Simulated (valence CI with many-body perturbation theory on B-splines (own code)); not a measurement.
Values are calculated unless marked as measured or tabulated.
Ladder of approximations for Cn XCVII

Level of theory: relativistic CI+MBPT: six valence electrons over a frozen Dirac-Fock core [Ne], a basis of 9 s, 9 p, 8 d, 6 f, 3 g, 1 h functions for each j, with the one-electron correlation potential Σ1, the two-electron term Σ2, the three-electron term Σ3, Breit, model QED; selected CI, second order for the rest, scaled by the run's own slope (own B-spline code, finite nucleus).

The last digits are not significant, and no measured levels were compared; by estimate large intervals hold to a few tenths of a per cent, small ones and those within an open d or f shell to about a per cent. Among the levels kept, up to 1700 cm⁻¹ of a level comes from second order outside the variational space, and about a tenth of that is noise between levels of different J, which matters for small intervals. The start configuration was taken from a lighter ion of the sequence.

Each rung adds one term. CI alone is the Dirac-Coulomb CI over the frozen core; QED comes last and gives the full result, which names the levels. Energies are above (3s^2 3p1/2^2 3p3/2^2) J=2 on the same rung, in Ry.

Levels are named by their leading jj configuration (3d3/2^4 stands for four electrons in 3d with j = 3/2), which in mixed levels can hold well under half, so a name can repeat and another be missing. Letters in brackets count levels of one name in rising energy.

```
                             Level  CI alone      Σ1      Σ2      Σ3   Breit     QED    Full
        (3s^2 3p1/2^2 3p3/2^2) J=0      2.36   0.000  -0.003  -0.005  +0.174  -0.001    2.53
    (3s^2 3p1/2^2 3p3/2 3d3/2) J=2     30.37  -0.031  -0.039  -0.040  +0.063  -0.468   29.86
    (3s^2 3p1/2^2 3p3/2 3d3/2) J=3     31.60  -0.031  -0.037  -0.044  -0.086  -0.469   30.93
    (3s^2 3p1/2^2 3p3/2 3d3/2) J=1     31.52  -0.031  -0.041  -0.043  +0.104  -0.469   31.04
    (3s^2 3p1/2^2 3p3/2 3d3/2) J=0     31.40  -0.031  -0.033  -0.039  +0.284  -0.469   31.11
        (3s^2 3p1/2^2 3d3/2^2) J=2     62.07  -0.063  -0.075  -0.086  +0.137  -0.937   61.04
        (3s^2 3p1/2^2 3d3/2^2) J=0     65.11  -0.062  -0.070  -0.091  +0.457  -0.936   64.41
    (3s^2 3p1/2^2 3p3/2 3d5/2) J=4     71.04  +0.001  -0.027  -0.046  -0.801  -0.386   69.78
    (3s^2 3p1/2^2 3p3/2 3d5/2) J=2     72.18  +0.001  -0.045  -0.053  -0.671  -0.387   71.02
    (3s^2 3p1/2^2 3p3/2 3d5/2) J=3     74.35  +0.001  -0.060  -0.070  -0.742  -0.388   73.09
    (3s^2 3p1/2^2 3p3/2 3d5/2) J=1     75.67  +0.001  -0.052  -0.073  -0.514  -0.388   74.64
    (3s^2 3p1/2^2 3d3/2 3d5/2) J=3    103.48  -0.030  -0.086  -0.098  -0.649  -0.856  101.76
    (3s^2 3p1/2^2 3d3/2 3d5/2) J=2    104.77  -0.030  -0.085  -0.101  -0.596  -0.856  103.10
    (3s^2 3p1/2^2 3d3/2 3d5/2) J=4    105.43  -0.030  -0.081  -0.105  -0.901  -0.856  103.46
    (3s^2 3p1/2^2 3d3/2 3d5/2) J=1    105.35  -0.030  -0.087  -0.102  -0.329  -0.856  103.95
        (3s^2 3p1/2^2 3d5/2^2) J=4    145.94  +0.002  -0.093  -0.113  -1.488  -0.775  143.47
        (3s^2 3p1/2^2 3d5/2^2) J=2    147.02  +0.002  -0.093  -0.114  -1.243  -0.775  144.79
        (3s^2 3p1/2^2 3d5/2^2) J=0    149.90  +0.003  -0.080  -0.116  -0.910  -0.774  148.02
          (3s^2 3p1/2 3p3/2^3) J=1    219.56  +0.056  +0.058  -0.011  -2.328  -0.037  217.29
          (3s^2 3p1/2 3p3/2^3) J=2    220.65  +0.056  +0.051  -0.014  -2.467  -0.037  218.24
          (3s 3p1/2^2 3p3/2^3) J=2    245.64  +0.019  +0.027  +0.005  -1.198  -1.199  243.29
(3s^2 3p1/2 3p3/2^2 3d3/2) J=1 [a]    247.21  +0.022  +0.030  -0.018  -1.864  -0.712  244.67
(3s^2 3p1/2 3p3/2^2 3d3/2) J=2 [a]    248.61  +0.024  +0.026  -0.039  -2.398  -0.553  245.67
    (3s^2 3p1/2 3p3/2^2 3d3/2) J=0    248.76  +0.024  +0.027  -0.040  -2.384  -0.507  245.88
(3s^2 3p1/2 3p3/2^2 3d3/2) J=3 [a]    249.62  +0.024  +0.026  -0.044  -2.651  -0.505  246.47
(3s^2 3p1/2 3p3/2^2 3d3/2) J=1 [b]    249.39  +0.023  +0.012  -0.030  -1.894  -0.823  246.68
    (3s^2 3p1/2 3p3/2^2 3d3/2) J=4    250.42  +0.024  +0.026  -0.047  -2.845  -0.505  247.07
(3s^2 3p1/2 3p3/2^2 3d3/2) J=2 [b]    252.13  +0.024  +0.019  -0.048  -2.435  -0.520  249.16
(3s^2 3p1/2 3p3/2^2 3d3/2) J=3 [b]    254.32  +0.024  -0.017  -0.058  -2.547  -0.508  251.21
(3s^2 3p1/2 3p3/2^2 3d3/2) J=2 [c]    255.55  +0.024  -0.036  -0.055  -2.219  -0.635  252.63
(3s^2 3p1/2 3p3/2^2 3d3/2) J=1 [c]    256.37  +0.024  -0.031  -0.056  -2.197  -0.569  253.54
```

The middle columns are the shifts that each term adds.

(1) How does the ionisation energy move along the ladder, and which term matters most?

Results:

(1) CI alone 15944, + Σ1 15945, + Σ2 15945, + Σ3 15944, + Breit 15925, + QED 15919 eV. The largest step is Breit, -19 eV.

Run time: the calculation behind this took 5.1 min (wall time) on one thread of Intel Xeon at 2.3 GHz. The host was shared with other jobs, which can slow a run.
